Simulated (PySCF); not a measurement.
Several orderings of computed values.

Species are written as SMILES; each is one conformer at its optimised geometry, gas phase, non-relativistic unless stated. Electronic properties by PySCF.

The conformers computed, where there is a choice (atom-mapped SMILES and torsion angles):
- `[CH3:1][CH2:2][N:3]([CH3:4])[N:5]([CH3:6])[CH3:7]`: C1–C2–N3–C4 169°, C2–N3–N5–C6 146°
- `[CH3:1][CH2:2][CH:3]([F:4])[CH2:5][CH3:6]`: C1–C2–C3–F4 -63°, C2–C3–C5–C6 -177°
- `[CH3:1][C:2]([CH3:3])([CH3:4])[P@:5]([CH3:6])(=[O:7])[PH2:8]`: C1–C2–P5–C6 -171°, H–P8–P5–C2 -170°, H–P8–P5–C2 98°
- `[CH3:1][NH:2][NH:3][C:4]([CH3:5])([CH3:6])[CH3:7]`: C1–N2–N3–C4 152°, N2–N3–C4–C5 -178°
- `[CH3:1][CH2:2][C@H:3]([CH3:4])[NH:5][NH:6][CH3:7]`: C1–C2–C3–C4 -65°, C2–C3–N5–N6 61°, C3–N5–N6–C7 -154°
- `[CH3:1][P:2]([CH3:3])[CH2:4][CH2:5][P@H:6]([CH3:7])=[O:8]`: C1–P2–C4–C5 -71°, P2–C4–C5–P6 -43°, C4–C5–P6–C7 -45°
- `[CH3:1][CH2:2][CH2:3][c:4]1[cH:5][cH:6][cH:7][c:8]([C:9]#[O+:10])[cH:11]1`: C1–C2–C3–C4 180°, C2–C3–C4–C5 85°
- `[CH3:1][C@H:2]([O:3][SiH3:4])[C:5](=[O:6])[O:7][CH:8]1[CH2:9][CH2:10]1`: C1–C2–O3–Si4 -98°, C1–C2–C5–O6 105°, C2–C5–O7–C8 178°, C5–O7–C8–C9 157°
- `[CH3:1][CH:2]([CH3:3])[P+:4]([CH3:5])([CH3:6])[CH2:7][SiH3:8]`: C1–C2–P4–C5 -176°, C2–P4–C7–Si8 180°

The conformers of `CCOC[C@H]1OCC(=O)[SiH2]1` aren't listed.

Question: Rank by smallest rotational constant, lowest first (GFN2-xTB).
A. `C1[C@@](C#C)([SiH2]1)C`
B. `CCC(F)CC`
C. `CNNC(C)(C)C`
D. `CCN(C)N(C)C`
E. `CC[C@H](C)NNC`
F. `[P@@](P)(C)(=O)C(C)(C)C`

Answer: F (1.062 GHz), E (1.241 GHz), C (1.562 GHz), B (1.677 GHz), D (1.756 GHz), A (1.878 GHz).

By how much do the two ends of that ranking differ?

By 0.816 GHz, between `C#C[C@]1(C)C[SiH2]1` and `CC(C)(C)[P@](C)(=O)P`.

Question: Rank by HOMO–LUMO gap, highest first (PBE0/pcSseg-1 at GFN2-xTB geometries).
A. `C1CC1OC(=O)[C@H](C)O[SiH3]`
B. `CCOC[C@H]1OCC(=O)[SiH2]1`
C. `C#C[C@]1(C)C[SiH2]1`
D. `CCC(F)CC`
E. `CCCc1cccc(C#[O+])c1`
F. `CP(C)CC[P@H](C)=O`
G. `CC(C)(C)[P@](C)(=O)P`

Answer: D (10.37 eV), A (7.80 eV), F (7.45 eV), G (7.29 eV), C (6.40 eV), B (5.08 eV), E (4.40 eV).

Give the two extremes of that set in kcal/mol.

`CCCc1cccc(C#[O+])c1`: 101 kcal/mol; `CCC(F)CC`: 239 kcal/mol.

Question: Rank by HOMO energy, lowest first (PBE0/pcSseg-1 at GFN2-xTB geometries).
A. `CCC(CC)F`
B. `CC(C)[P+](C)(C)C[SiH3]`
C. `CCOC[C@H]1OCC(=O)[SiH2]1`
D. `CP(C)CC[P@H](C)=O`

Answer: B (-13.05 eV), A (-8.82 eV), D (-6.77 eV), C (-6.22 eV).

Give the two extremes of that set in hartree.

`CC(C)[P+](C)(C)C[SiH3]`: -0.480 Eh; `CCOC[C@H]1OCC(=O)[SiH2]1`: -0.229 Eh.

Question: Rank by dipole moment, lowest first (PBE0/pcSseg-1 at GFN2-xTB geometries).
A. `CP(C)CC[P@H](C)=O`
B. `CC(C)(C)[P@](C)(=O)P`
C. `C#C[C@]1(C)C[SiH2]1`
D. `CNNC(C)(C)C`
E. `C[C@H](O[SiH3])C(=O)OC1CC1`
F. `C(C(CC)F)C`

Answer: C (1.11 D), D (1.55 D), F (1.73 D), B (3.01 D), E (3.81 D), A (5.02 D).

By how much do the two ends of that ranking differ?

By 3.91 D, between `CP(C)CC[P@H](C)=O` and `C#C[C@]1(C)C[SiH2]1`.

Run times: 11 timed runs behind this (PBE0/pcSseg-1 NMR shielding; inputs of 14 to 26 atoms) took 12 s to 2.6 min of wall time each (median 63 s), on one thread of various AMD EPYC, Arm Neoverse and Intel Xeon processors (where recorded). Some hosts were shared with other jobs, which can slow a run.
